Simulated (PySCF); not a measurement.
Two-component Hartree-Fock for At⁴⁺ (astatine, charge +4)

Start: [Xe] 4f14 5d10 6s2 6p1; 6p3/2 filled at m_j = +3/2. Calculated with PySCF 2.14 in x2c-SVPall-2c: generalised Hartree-Fock with the X2C-1e Hamiltonian and a Gaussian nucleus; one run each with spin-orbit coupling (SO) screened by Boettger's factors, then bare. This is a chosen level, not necessarily the ground level.

```tsv
spinor shell	electrons	ε, screened SO (eV)	ε, bare SO (eV)	weight of nominal j (bare SO)	rms radius, bare SO (bohr)
1s1/2	2	-96274.2	-96271.4	1.000	0.0172
2s1/2	2	-17645.0	-17644.1	1.000	0.0695
2p1/2	2	-16946.4	-17004.2	1.000	0.0584
2p3/2	4	-14341.0	-14324.6	1.000	0.0673
3s1/2	2	-4411.4	-4411.2	1.000	0.177
3p1/2	2	-4095.8	-4108.7	1.000	0.169
3p3/2	4	-3500.8	-3497.0	1.000	0.186
3d3/2	4	-2991.5	-3001.7	1.000	0.163
3d5/2	6	-2867.4	-2860.9	1.000	0.168
4s1/2	2	-1112.2	-1112.1	1.000	0.386
4p1/2	2	-972.30	-975.57	1.000	0.387
4p3/2	4	-821.92	-820.97	1.000	0.424
4d3/2	4	-594.66	-596.97	1.000	0.431
4d5/2	6	-566.53	-565.05	1.000	0.438
4f5/2	6	-268.15	-269.95	1.000	0.451
4f7/2	8	-261.73	-260.35	1.000	0.455
5s1/2	2	-254.46	-254.46	1.000	0.844
5p1/2	2	-202.00	-202.68	1.000	0.894
5p3/2	4	-171.67	-171.49	1.000	0.979
5d3/2	4	-93.696	-94.029	0.999	1.17
5d5/2	6	-89.749	-89.538	0.999	1.19
6s1/2	2	-61.899	-61.906	1.000	1.95
6p3/2	1	-45.373	-45.349	1.000	2.42
```

```tsv
quantity	screened SO	bare SO
E (hartree)	-22892.91787	-22895.68590
M_J	3/2	3/2
⟨J²⟩	3.754	3.754
⟨L²⟩	2.216	2.231
⟨S²⟩	0.965	0.979
```

Each row is a mean over spinors that exchange with the open shell spreads, by up to 2.427 eV (6s1/2).

Breit and QED terms are absent; they matter most for the inner s and p1/2 levels.

Densities and radii are taken from the X2C orbitals without a picture-change correction, which distorts them close to the nucleus.
